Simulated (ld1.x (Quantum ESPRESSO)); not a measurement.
**Pseudopotential generation for curium: PAW, PBE, scalar-relativistic.**

| Item | Value |
| --- | --- |
| Element | Cm |
| Generator | ld1.x (Quantum ESPRESSO) 7.5 |
| Type | PAW |
| Functional | PBE |
| Relativity | scalar-relativistic |
| Frozen core | [Rn] |
| Valence charge | 10 |
| Reference configuration | 5f7 6d1 7s0 7p0 (charge +2) |
| Partial waves | 7s (bound, empty): rcut 2.25, rcutus 2.95 bohr; 7s channel at -0.55 Ry: rcut 2.25, rcutus 2.95 bohr; 7p (bound, empty): rcut 3.35, rcutus 4.65 bohr; 7p channel at -0.15 Ry: rcut 3.35, rcutus 4.65 bohr; 6d (bound): rcut 1.80, rcutus 2.45 bohr; 6d channel at -0.3 Ry: rcut 1.80, rcutus 2.45 bohr; 5f (bound): rcut 1.30, rcutus 1.60 bohr; 5f channel at 3.1 Ry: rcut 1.30, rcutus 1.60 bohr |
| Local potential | all-electron potential smoothed inside 3.40 bohr (lloc = -1) |
| Core correction | a·sin(br)/r model core inside 0.95 bohr |
| Augmentation charge | BESSEL, radius 0.95 bohr |

All-electron outer shells of the reference configuration (PBE, scalar-relativistic, ld1.x):

| shell | level (eV) | outermost node (bohr) | outermost maximum (bohr) |
| --- | --- | --- | --- |
| 6s | -69.97 | 0.72 | 1.23 |
| 6p | -39.80 | 0.82 | 1.49 |
| 5f | -20.66 | 0.40 | 0.91 |
| 7s | -15.89 | 1.59 | 3.00 |
| 6d | -14.52 | 0.98 | 2.11 |
| 7p | -10.52 | 2.00 | 3.90 |

Question: Does the generator finish with these settings?

Answer: Yes, a potential is produced and its reference levels are reproduced.

Question: Estimate the cutoffs (Ry, on a coarse ladder) from which the occupation-weighted sum of valence levels, in a spherical-Bessel basis at the reference potential, stays within 10 and 1 mRy of its value at 400 Ry.

Answer: 60 Ry and 110 Ry.

Question: What does a ghost test show?

Answer: No extra level below or beside the all-electron valence levels (s, p, d, f tested). The logarithmic derivative shows an extra or strongly shifted pseudo pole above the reference energy (p near 0.91 Ry).

Question: Is the overlap operator S = 1 + Σ q|β⟩⟨β| positive definite (Bessel basis up to 400 Ry)?

Answer: Yes: its lowest eigenvalue is 0.21 (f channel).

Question: Which valence shell sets the plane-wave cutoff?

Answer: 5f: its level needs 80 Ry to come within 1 mRy, against 18 Ry for 6d.

Test run stopped at test 1 of 7 (negative rho).

The calculation behind this took 1.4 s on one thread (processor not recorded).
